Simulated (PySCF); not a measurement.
Species: Ag(en)(OH)2, C2H10AgN2O2 (doublet state).
Bonds: Ag1–N2, Ag1–N5, Ag1–O14, Ag1–O16, N2–C3, C3–C4, C4–N5. Hydrogens: H6, H7 on N2; H8, H9 on C3; H10, H11 on C4; H12, H13 on N5; H15 on O14; H17 on O16.

Theory: PySCF, PBE0-D3(BJ)/def2-SVP geometry optimisation, gas phase, def2 core potentials past Kr.

Question: How far are the bound atoms from Ag1?

Answer: 4 atoms: O14 2.041 Å, O16 2.045 Å, N2 2.318 Å, N5 2.334 Å. The nearest atom not counted as bound is H15, at 2.51 Å (others tie with it).

Question: List the angles at Ag1.

Answer: 
| angle | degrees | distance of the outer atoms (Å) |
| --- | --- | --- |
| N2–Ag1–O14 | 166.6 | 4.33 |
| N5–Ag1–O16 | 165.2 | 4.34 |
| O14–Ag1–O16 | 103.7 | 3.21 |
| N5–Ag1–O14 | 90.8 | 3.12 |
| N2–Ag1–O16 | 89.5 | 3.08 |
| N2–Ag1–N5 | 76.1 | 2.87 |

Question: Describe the arrangement about Ag1 in numbers.

Answer: Angles from 76.1° to 166.6°; τ4 = (360° − α − β)/141° = 0.20 with α and β the two widest (0 for a square, 1 for a tetrahedron). The Ag–N distances aren't all alike: 2.318 to 2.334 Å.

Question: What are the other bond lengths?

Answer: N2–C3, C4–N5 1.454 Å; N2–H6 and 3 like bonds 1.018 Å; C3–C4 1.527 Å; C3–H8 and 3 like bonds 1.104 Å; O14–H15, O16–H17 0.964 Å.

Question: Give some angles away from the centre.

Answer: Ag1–N2–C3 109.2°, N2–C3–C4 110.7°.

Question: What are the rotational constants (commonest isotopes, rigid rotor)?

Answer: A = 2744, B = 1277, C = 899.8 MHz: an asymmetric top.

Charge 0, doublet. ⟨S²⟩ = 0.760 (exact for a doublet: 0.75). No frequency check.

The PBE0-D3(BJ)/def2-SVP geometry optimisation behind this (17 atoms in its input) took 9.9 min of wall time on one thread of Arm Neoverse V1, with a peak memory of 0.83 GiB. The host was shared with other jobs.
